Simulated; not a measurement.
All-electron atom: the rhenium ion Re3+ in [Xe] 4f14 5d4 (the NIST ground configuration).

Method: scalar-relativistic Kohn-Sham, LDA (Slater exchange, Perdew-Wang correlation), spin-polarised, spherical densities, point nucleus; open shells are filled with parallel spins first (spin-orbit coupling, left out, can overturn this in heavy ions); computed with a radial shooting solver on a logarithmic mesh with Libxc functionals.

Energy parts (eV):
| part | energy |
|---|---|
| total | -453905.85 |
| kinetic | 501583.73 |
| electron-nucleus | -1121786.93 |
| Hartree | 175005.04 |
| exchange-correlation | -8707.68 |

Orbitals (lengths in bohr, moments of r in powers of bohr; r(90%) holds 90 % of the orbital's charge):
orbital  occ.  eigenvalue (eV)      <r^2>  r(90%)   <1/r>
1s up       1        -71637.92  0.0004483  0.0329   88.73
1s down     1        -71637.92  0.0004483  0.0329   88.73
2s up       1        -12446.74   0.006882   0.118   20.76
2s down     1        -12446.52   0.006882   0.118   20.76
2p up       3        -10869.50   0.005711   0.111   18.75
2p down     3        -10869.32   0.005711   0.111   18.75
3s up       1        -2904.185    0.04463   0.290   7.686
3s down     1        -2904.086    0.04463   0.290   7.686
3p up       3        -2439.218    0.04545   0.296   7.082
3p down     3        -2439.111    0.04545   0.296   7.082
3d up       5        -1911.396    0.03766   0.278   6.689
3d down     5        -1911.235    0.03766   0.278   6.689
4s up       1        -629.1663     0.2194   0.633   3.275
4s down     1        -628.9460     0.2194   0.633   3.275
4p up       3        -476.6011     0.2501   0.681   2.972
4p down     3        -476.3789     0.2500   0.681   2.972
4d up       5        -285.2360     0.2900   0.750   2.648
4d down     5        -284.9651     0.2896   0.749   2.649
4f up       7         -72.7238     0.4204   0.957   2.162
4f down     7         -72.2410     0.4137   0.948   2.170
5s up       1        -116.0915      1.201    1.48   1.296
5s down     1        -114.2367      1.187    1.47   1.306
5p up       3         -77.7436      1.626    1.74   1.097
5p down     3         -75.4162      1.605    1.73   1.106
5d up       4         -34.4627      3.224    2.53  0.7682
5d down     0         -31.6810      3.291    2.57  0.7677

The highest occupied level is 5d up at -34.463 eV. Summed over all electrons, <r^2> = 36.44 bohr^2, which gives a Langevin (diamagnetic) susceptibility term of -28.9 x 10^-6 cm^3/mol. The density falls to 0.001 e/bohr^3 at r = 3.40 bohr.

Time and hardware: the run behind this needed 0.31 s (wall time) on one thread (processor not recorded).
